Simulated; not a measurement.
The numbers below are computed, except where a source is named.
Ionisation of the nobelium ion No3+, [Rn] 5f13, to [Rn] 5f12 as the strength of local exchange is varied. Level of theory: Dirac Kohn-Sham, Slater X-alpha exchange (alpha = 2/3 is LDA exchange), no correlation, spin-unpolarised, spherical densities, point nucleus; open shells fill j = l - 1/2 first (a radial shooting solver on a logarithmic mesh with Libxc functionals).

| alpha | E(No3+) (hartree) | exchange (hartree) | IE (eV) | -e of the level emptied (eV) | <r> of it (bohr) |
|---|---|---|---|---|---|
| 0.617 | -36740.1529 | -512.1535 | 40.620 | 32.354 (5f7/2) | 1.039 |
| 0.667 | -36781.6812 | -554.3163 | 42.071 | 33.704 (5f7/2) | 1.030 |
| 0.677 | -36789.9927 | -562.7606 | 42.365 | 33.977 (5f7/2) | 1.029 |
| 0.947 | -37015.1514 | -792.2438 | 50.687 | 41.784 (5f7/2) | 0.9858 |
| 0.96 | -37026.0286 | -803.3652 | 51.106 | 42.180 (5f7/2) | 0.9839 |
| 0.986 | -37047.7931 | -825.6278 | 51.951 | 42.978 (5f7/2) | 0.9802 |
| 1.011 | -37068.7330 | -847.0591 | 52.769 | 43.751 (5f7/2) | 0.9766 |

NIST Atomic Spectra Database: 41.5 +/- 0.4 eV (semi-empirical). The Delta-SCF value meets it near alpha = 0.65. Spin polarisation and multiplet splitting are left out, so open shells lie too high by an amount that depends on their filling.

Beside tabulated values, note that spin-unpolarised runs miss the spin-polarisation part of the exchange energy of open shells.

Run times: 14 timed runs behind this took 0.22 to 0.24 s of wall time each (median 0.23 s), on one thread (processor not recorded).
